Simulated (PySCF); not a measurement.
Isomers of C6H11N3, mass 125.095 u with the commonest isotopes. Theory: PBE0/pcSseg-1 in PySCF (dipole) on a GFN2-xTB geometry, gas phase. One conformer each, none proved a minimum here; rigid rotors.

Problem. Order these by radius of gyration √(Σ m r²/M), largest first.
A. `[CH3:1][c:2]1[cH:3][n:4][n:5][n:6]1[CH:7]([CH3:8])[CH3:9]` with N5–N6–C7–C8 61°
B. `[CH3:1][CH2:2][c:3]1[cH:4][n:5][n:6]([CH2:7][CH3:8])[n:9]1` with C1–C2–C3–C4 87°, N5–N6–C7–C8 -87°
C. `CC(C)(C)N1N=CC=N1`
D. `[CH3:1][c:2]1[cH:3][n:4]([CH:5]([CH3:6])[CH3:7])[n:8][n:9]1` with C3–N4–C5–C6 61°
E. `[CH3:1][CH2:2][c:3]1[c:4]([CH3:5])[n:6][n:7][n:8]1[CH3:9]` with C1–C2–C3–C4 -90°

Solution. B (2.219 Å), D (2.152 Å), E (2.032 Å), A (2.001 Å), C (1.948 Å).

Problem. Order these by rotational constant C, smallest first.
A. `CC(C)(C)n1nccn1`
B. `CC(c1n[nH]nc1)(C)C`
C. `[CH3:1][CH2:2][c:3]1[cH:4][n:5][n:6]([CH2:7][CH3:8])[n:9]1` with C1–C2–C3–C4 87°, N5–N6–C7–C8 -87°
D. `[CH3:1][c:2]1[cH:3][n:4][n:5][n:6]1[CH:7]([CH3:8])[CH3:9]` with N5–N6–C7–C8 61°
E. `[CH3:1][CH2:2][c:3]1[c:4]([CH3:5])[n:6][n:7][n:8]1[CH3:9]` with C1–C2–C3–C4 -90°
F. `[CH3:1][c:2]1[cH:3][n:4]([CH:5]([CH3:6])[CH3:7])[n:8][n:9]1` with C3–N4–C5–C6 61°

Solution. C (880.5 MHz), F (966.1 MHz), E (1023 MHz), B (1103 MHz), D (1135 MHz), A (1206 MHz).

Problem. Order these by out-of-plane moment Σ m c² = (Ia + Ib − Ic)/2, smallest first.
A. `CC(C)(C)c1cn[nH]n1`
B. `[CH3:1][CH2:2][c:3]1[c:4]([CH3:5])[n:6][n:7][n:8]1[CH3:9]` with C1–C2–C3–C4 -90°
C. `[CH3:1][CH2:2][c:3]1[cH:4][n:5][n:6]([CH2:7][CH3:8])[n:9]1` with C1–C2–C3–C4 87°, N5–N6–C7–C8 -87°
D. `[CH3:1][c:2]1[cH:3][n:4]([CH:5]([CH3:6])[CH3:7])[n:8][n:9]1` with C3–N4–C5–C6 61°
E. `CC(C)(C)n1nccn1`

Solution. B (22.53 u·Å²), C (41.82 u·Å²), A (55.00 u·Å²), E (55.35 u·Å²), D (55.98 u·Å²).

```csv
SMILES,point group,Ia (u·Å²),Ib (u·Å²),Ic (u·Å²),κ,μa (D),μb (D),μc (D)
CCc1cnn(CC)n1,C1,139.78,517.83,573.97,-0.93,0.12,0.48,0.04
CCc1c(C)nnn1C,C1,261.61,277.27,493.81,0.76,4.51,1.73,1.01
CC(C)(C)n1nccn1,C1,160.48,369.34,419.12,-0.83,0.60,0.02,0.08
Cc1cnnn1C(C)C,Cs,201.82,354.73,445.28,-0.58,1.59,4.70,0.01
Cc1cn(C(C)C)nn1,–,137.49,497.60,523.13,-0.96,2.74,3.70,0.10
CC(C)(C)c1cn[nH]n1,Cs,159.64,408.69,458.34,-0.87,0.49,0.15,0.00
```

Time and hardware: 6 timed runs behind this (PBE0/pcSseg-1 NMR shielding; inputs of 20 atoms) took 35 s to 2.8 min of wall time each (median 43 s), on one thread of Arm Neoverse V1 or Arm Neoverse V2 (where recorded). Some hosts were shared with other jobs, which can slow a run.
